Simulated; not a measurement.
Values are calculated unless marked as measured or tabulated.
Ra, configuration [Rn] 7s2 (the NIST ground configuration).

Code: a radial shooting solver on a logarithmic mesh with Libxc functionals. Model: non-relativistic Kohn-Sham, r2SCAN, spin-polarised, spherical densities, point nucleus; meta-GGA in the generalised Kohn-Sham scheme; relativity is left out, which matters for an element this heavy.

Energy parts (hartree):
| part | energy |
|---|---|
| total | -23098.8080 |
| kinetic | 23093.9177 |
| electron-nucleus | -54830.4907 |
| Hartree | 9043.6315 |
| exchange-correlation | -405.8666 |

Orbitals (lengths in bohr, moments of r in powers of bohr; <r^-3> diverges for s and p1/2):
| orbital | occ. | eigenvalue (hartree) | <r> | <r^-3> | <r^4> |
|---|---|---|---|---|---|
| 1s | 2 | -3368.354 | 0.01719 | - | 3.928e-07 |
| 2s | 2 | -579.1228 | 0.07207 | - | 0.00006197 |
| 2p | 6 | -559.0828 | 0.06083 | 24470 | 0.00003855 |
| 3s | 2 | -143.5246 | 0.1800 | - | 0.002023 |
| 3p | 6 | -133.8522 | 0.1710 | 5490 | 0.001766 |
| 3d | 10 | -115.8171 | 0.1486 | 990.4 | 0.001143 |
| 4s | 2 | -35.06705 | 0.3873 | - | 0.04053 |
| 4p | 6 | -30.65616 | 0.3880 | 1380 | 0.04233 |
| 4d | 10 | -22.48016 | 0.3872 | 226.1 | 0.04578 |
| 4f | 14 | -11.28371 | 0.3807 | 55.80 | 0.05253 |
| 5s | 2 | -7.31244 | 0.8214 | - | 0.7973 |
| 5p | 6 | -5.67886 | 0.8632 | 300.1 | 1.002 |
| 5d | 10 | -2.88051 | 0.9849 | 39.42 | 1.870 |
| 6s | 2 | -1.08348 | 1.889 | - | 22.92 |
| 6p | 6 | -0.65544 | 2.143 | 44.18 | 40.34 |
| 7s | 2 | -0.11094 | 5.342 | - | 1510 |

The highest occupied level is 7s at -3.019 eV. Summed over all electrons, <r^2> = 126.4 bohr^2, which gives a Langevin (diamagnetic) susceptibility term of -100 x 10^-6 cm^3/mol. The density falls to 0.001 e/bohr^3 at r = 5.77 bohr. The electron density at the nucleus is 4.91e+05 e/bohr^3.

The run behind this needed 0.31 s on one thread of AMD EPYC 7R43. The host was shared, so the time is rough.
